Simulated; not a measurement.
Vertical singlet–triplet gap (eV) of eight silicon and germanium compounds: PBE beside CAM-B3LYP, computed with an electronic-structure code for isolated molecules in the bases named; differences from unrounded values. The eight are the first of their class met in an unordered collection, after screening for sound electronic states; none was chosen by its value. Functionals give these values as differences of separate SCF runs (ΔSCF), EOM-CCSD as a root; each molecule has one DFT geometry for both levels.

```csv
molecule,basis,CAM-B3LYP
"C2H7ClSi3, SMILES Cl[Si@H]1C([SiH2][SiH2]1)=C",def2-SVPD,3.66
"C2H5ClOSi, SMILES O[Si@@H](C=C)Cl",def2-SVPD,4.11
"C₂H₉NOSi₂, SMILES O[Si@H]1[SiH2]N(C1)C",def2-SVPD,4.90
"Si(H)2(Me)(NHMe) (C₂H₉NSi), SMILES CN[SiH2]C",def2-SVPD,5.78
"C₄H₅NSi, SMILES N#CC1=CC[SiH2]1",def2-TZVPD,3.72
"C₃H₉NSi₂, SMILES CC1=N[C@@H]([SiH3])[SiH2]1",def2-SVPD,3.59
"H8N2Si3, SMILES N[SiH]1[SiH2]N[SiH2]1",def2-TZVPD,4.34
"H7NO2Si2, SMILES O[Si](O)(N)[SiH3]",def2-TZVPD,6.02
```

Problem. Estimate the PBE values and say how PBE differs from CAM-B3LYP over the set. (An estimate is asked for; the answer gives what the named calculation found.)

Solution. 
```json
[
 {"molecule": "C2H7ClSi3, SMILES Cl[Si@H]1C([SiH2][SiH2]1)=C", "PBE": "3.44", "difference": "-0.21"},
 {"molecule": "C2H5ClOSi, SMILES O[Si@@H](C=C)Cl", "PBE": "4.19", "difference": "0.08"},
 {"molecule": "C₂H₉NOSi₂, SMILES O[Si@H]1[SiH2]N(C1)C", "PBE": "4.33", "difference": "-0.57"},
 {"molecule": "Si(H)2(Me)(NHMe) (C₂H₉NSi), SMILES CN[SiH2]C", "PBE": "5.27", "difference": "-0.51"},
 {"molecule": "C₄H₅NSi, SMILES N#CC1=CC[SiH2]1", "PBE": "3.66", "difference": "-0.05"},
 {"molecule": "C₃H₉NSi₂, SMILES CC1=N[C@@H]([SiH3])[SiH2]1", "PBE": "3.46", "difference": "-0.13"},
 {"molecule": "H8N2Si3, SMILES N[SiH]1[SiH2]N[SiH2]1", "PBE": "3.72", "difference": "-0.62"},
 {"molecule": "H7NO2Si2, SMILES O[Si](O)(N)[SiH3]", "PBE": "5.40", "difference": "-0.62"}
]
```
PBE lies below CAM-B3LYP in 7 and above it in 1 of the eight; the mean signed difference is -0.33 and the largest -0.62 eV.
